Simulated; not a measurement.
Q: Name a neutral molecule of B, C, N and H with HOMO–LUMO gap (ωB97M-V/def2-TZVPP) between 11.25 and 11.55 eV and HOMO energy (PBE0/def2-TZVPP) between -7.25 and -6.95 eV (PBE0-D4/def2-TZVP geometry).

A: `CCN1BC1` (11.48 eV, -7.15 eV); `CN1BC1` (11.53 eV, -7.21 eV); `CC1(C)BN1` (11.52 eV, -7.25 eV). Other molecules can fit too; these were computed, each in one conformer that needn't be the lowest.

Wall-clock time of a run on species here: PBE0-D4/def2-TZVP vibrational analysis, 1.7 min. It ran on 2 threads of Arm Neoverse V2. Shared host; development build.
